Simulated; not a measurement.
Cn I, 112 electrons, occupied as [Rn] 5f13.5 6d10 7s2 7p0.5 (fractional occupations, a model configuration). All-electron calculation, Dirac Kohn-Sham, PBE, spin-unpolarised, spherical densities, finite nucleus; open shells are shared between the two j in proportion to 2j + 1; Fermi nuclear charge, rms radius 6.07 fm (estimated from 0.836 A^(1/3) + 0.57 fm). Program: a radial shooting solver on a logarithmic mesh with Libxc functionals.

Radial electron density D(r) = 4 pi r^2 rho(r):

```
   r/bohr * D(r) (the largest magnitude, 228, reaches the edge; | marks zero)
0.0008759 |               *
 0.001036 |                 *
 0.001226 |                     *
  0.00145 |                        *
 0.001715 |                            *
 0.002029 |                                *
   0.0024 |                                    *
 0.002839 |                                        *
 0.003359 |                                           *
 0.003973 |                                              *
   0.0047 |                                                *
  0.00556 |                                                *
  0.00663 |                                                *
 0.007842 |                                              *
 0.009277 |                                           *
  0.01097 |                                         *
  0.01298 |                                        *
  0.01536 |                                         *
  0.01817 |                                           *
  0.02149 |                                                *
  0.02542 |                                                    *
  0.03007 |                                                      *
  0.03557 |                                                    *
  0.04208 |                                                 *
  0.04978 |                                             *
  0.05888 |                                             *
  0.06965 |                                                 *
   0.0824 |                                                      *
  0.09747 |                                                      *
   0.1153 |                                               *
   0.1364 |                                       *
   0.1613 |                                      *
   0.1909 |                                         *
   0.2258 |                                          *
   0.2671 |                                  *
   0.3159 |                        *
   0.3737 |                 *
   0.4421 |                 *
    0.523 |                 *
   0.6186 |              *
   0.7318 |          *
   0.8657 |       *
    1.024 |     *
    1.211 |   *
    1.445 |  *
    1.709 | *
    2.021 |*
    2.391 |*
    2.829 *
    3.346 *
    3.958 *
    4.682 *
    5.539 *
    6.552 *
    7.751 *
    9.169 *
    10.85 *
    12.83 *
    15.18 *
```

D(r) has 5 maxima, at r = 0.00556, 0.0308, 0.0893, 0.212, 0.483 bohr, and minima at 0.0134, 0.0539, 0.154, 0.415 bohr, inside which lie 2.25, 10.52, 30.33, 63.63 electrons.

Timing: the calculation behind this took 0.3 s (wall time) on one thread (processor not recorded).
